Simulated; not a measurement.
Ra III, configuration [Xe] 4f14 5d10 6s1 6p6 7s1 (not the ground configuration). All-electron calculation, scalar-relativistic Kohn-Sham, B86b exchange with PBE correlation, spin-polarised, spherical densities, finite nucleus; open shells are filled with parallel spins first (spin-orbit coupling, left out, can overturn this in heavy ions); Fermi nuclear charge, rms radius 5.7211 fm. Program: a radial shooting solver on a logarithmic mesh with Libxc functionals.

Normalised radial functions P(r) = r R(r), r in bohr:

r          5p down  5d down    6d up
0.0005701   0.0017   0.0000   0.0000
0.0007788   0.0028   0.0000   0.0000
0.001072    0.0048   0.0000   0.0000
0.001465    0.0079   0.0001   0.0000
0.002018    0.0131   0.0001   0.0000
0.002757    0.0216   0.0003   0.0001
0.003766    0.0353   0.0006   0.0002
0.005186    0.0576   0.0015   0.0005
0.007085    0.0913   0.0034   0.0011
0.009757    0.1419   0.0078   0.0024
0.01333     0.2087   0.0170   0.0053
0.01821     0.2870   0.0361   0.0112
0.02508     0.3567   0.0743   0.0231
0.03426     0.3676   0.1404   0.0437
0.04718     0.2525   0.2443   0.0759
0.06446    -0.0199   0.3642   0.1130
0.08806    -0.3650   0.4371   0.1353
0.1213     -0.5158   0.3420   0.1047
0.1657     -0.1828   0.0020  -0.0021
0.2281      0.4888  -0.4595  -0.1444
0.3117      0.7310  -0.6192  -0.1867
0.4258      0.0638  -0.1873  -0.0393
0.5864     -0.9733   0.6241   0.2119
0.8011     -1.3153   1.1365   0.3087
1.103      -0.8506   1.0162   0.1011
1.507      -0.3030   0.5562  -0.2847
2.059      -0.0566   0.1888  -0.5931
2.836      -0.0044   0.0344  -0.6404
3.874      -0.0001   0.0031  -0.4525
5.335      0.0000   0.0001  -0.1982
7.288      0.0000   0.0000  -0.0500
9.956      0.0000   0.0000  -0.0058

5p down: eigenvalue -178.16 eV, 3 radial nodes at r = 0.0633, 0.182, 0.434 bohr, <r> = 0.824 bohr, 90 % of the charge inside 1.18 bohr. 5d down: eigenvalue -87.414 eV, 2 radial nodes at r = 0.166, 0.461 bohr, <r> = 0.990 bohr, 90 % of the charge inside 1.45 bohr. 6d up (empty): eigenvalue -14.465 eV, 3 radial nodes at r = 0.165, 0.448, 1.20 bohr, <r> = 2.97 bohr, 90 % of the charge inside 4.38 bohr.

Timing: the calculation behind this needed 0.51 s (wall time) on one thread (processor not recorded).
